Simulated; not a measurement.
Values are calculated unless marked as measured or tabulated.
Task: The mean radii <r> (bohr) of the occupied orbitals of an atom or ion are listed with their occupations. Code: a radial shooting solver on a logarithmic mesh with Libxc functionals. Model: Dirac Kohn-Sham, PBE, spin-unpolarised, spherical densities, finite nucleus; Fermi nuclear charge, rms radius of each element as measured or else 0.836 A^(1/3) + 0.57 fm.

orbital     occ.      <r>
1s1/2          2  0.01430
2s1/2          1  0.05793
2p1/2    1.33333  0.04686
2p3/2    2.66667  0.05609

Name the element and its charge. Open shells, if any, are shared by 2j + 1.

Result: Z = 89, actinium, charge +82: Ac82+ in [He] 2s1 2p4. The 1s radius gives Z: for a bare nucleus <r> = (2 gamma + 1)/(2Z) with gamma = sqrt(1 - (Z/c)^2), 0.01416 bohr for Z = 89, and screening makes it slightly larger (0.01430 here). The occupations add up to 7, and the charge is Z minus that.

Cost: the run behind this took 0.04 s of wall time on one thread (processor not recorded).
